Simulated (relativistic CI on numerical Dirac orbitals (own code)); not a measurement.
Calculated at this level of theory: Dirac-Coulomb-Breit CI, KLI orbitals optimised for each configuration, model QED, unscaled Slater integrals (own radial code, finite nucleus).

The strongest absorption lines from the ground level of an ion, among the configurations computed and to levels below about 1390 eV (vacuum wavelength in nm, gf): 1.3905 (0.18), 1.6750 (0.00098), 2.5051 (3.5), 2.8622 (1.5).

Task: Which ion is it?
A. Fl LI
B. Ds XLVII
C. Og LV
D. Fl LIII

Result: A. Fl LI has 64 electrons and the ground level 4f¹⁴5s²5p² ³P0; the strongest line goes to 4f¹⁴5s²5p5d ³D°1. The pattern of lines fixes the number of electrons, and along that sequence the line energies rise steadily with the charge (about as its square where n changes within one kind of shell, about linearly where n is kept but much faster in heavy ions where fine structure, which grows about as Z⁴, sets the gap, and irregularly where shells cross), which fixes Z. Configurations outside the model, such as inner-shell arrays, can give stronger lines. At this charge energies of transitions that change n are usually good to better than 1 %, and those within a shell (Δn = 0) to a few per cent.

LS names give the leading component of a level, which can be under half, so a name can repeat, a term be missing and a line seem to break the LS rules.

Time and hardware: the calculation behind this needed 0.94 s on one thread (processor not recorded).
